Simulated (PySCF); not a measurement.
Zn(H)(NH2) (H3NZn), SMILES [NH2][ZnH]. Heavy atoms are numbered as in [ZnH:1][NH2:3]. Hydrogens are named by the atom that carries them.

Geometry optimised at PBE0-D3(BJ)/def2-TZVP.

All values below come from PBE/def2-TZVPD (PySCF).

Mulliken values depend strongly on the basis, most of all with diffuse functions as here. Atomic charges (e), one atom of each kind:

```csv
atom,Mulliken,IAO,meta-Löwdin
Zn1 (ZnH),-0.19,1.12,0.97
H on Zn1,0.13,-0.43,-0.37
N3 (NH2),-0.32,-1.21,-1.02
H on N3,0.19,0.26,0.21
```
